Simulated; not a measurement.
Isolated molecules relaxed with PBE0-D4/def2-TZVP; ΔE leaves out vibrations. CCSD(T)/CBS adds triple-zeta CCSD(T) − MP2 to the extrapolated MP2 energy (def2 sets, frozen cores). This one scheme is used for every species. DFT in def2-TZVPP. B3LYP here is the variant with VWN-RPA as its local correlation; programs differ in this. For Se outer-core shells are correlated without core-valence functions, which leaves a few kJ/mol of doubt a bond. Scalar relativity is left out up to krypton. Each species was taken in one conformer, which may not be the lowest. Close contacts that the SMILES don't draw, and that count in the energies: Se···Al 2.65 Å in `[Cl][AlH][O]P[SeH]`.

Consider the redistribution: `P[SeH]` + `BC[O][AlH][Cl]` → `[Cl][AlH][O]P[SeH]` + `BC`.

CCSD(T)/CBS gives -34.5 kcal/mol.

(1) Another level gave -33.5 kcal/mol. Which?
A. B3LYP/def2-TZVPP
B. HF/def2-TZVPP
C. B3LYP-D4/def2-TZVPP
D. SCS-MP2/def2-TZVPP

Largest T1 diagnostic among the species: 0.012.

Answers

(1) D. SCS-MP2/def2-TZVPP -33.5, B3LYP-D4 -32.4, B3LYP -30.1, HF/def2-TZVPP -28.3 kcal/mol.

In def2-TZVPP, CCSD(T) changes the Hartree–Fock value by −4.8 kcal/mol (the triples alone add −1.1 kcal/mol) and MP2 changes it by −6.8 kcal/mol. The D4 term adds −2.3 kcal/mol with B3LYP and −1.2 kcal/mol with PBE0; it sums over pairs of atoms, weighted by their polarisabilities, and B3LYP, whose exchange is more repulsive, gets the larger term.

CCSD(T)/CBS has its own doubt, a few kJ/mol and more with outer-core shells, so smaller differences from it don't rank the levels.

Wall times of runs on species here (5 to 10 atoms): PBE0-D4/def2-TZVPP single point (4 runs), 1.3 to 2.8 s each; B3LYP-D4/def2-TZVPP single point (4 runs), 2.1 to 4.5 s each; PBE0-D4/def2-TZVP relaxation (4 runs), 12 to 45 s each; CCSD(T)/def2-TZVPP single point (4 runs), 7 to 99 s each; PBE0-D4/def2-TZVP vibrational analysis (3 runs), 38 s to 2 min each. They ran on 2 to 4 threads of Arm Neoverse V1 or Intel Xeon Platinum 8259CL (where recorded). Some hosts were shared with other jobs. The program was a development build.
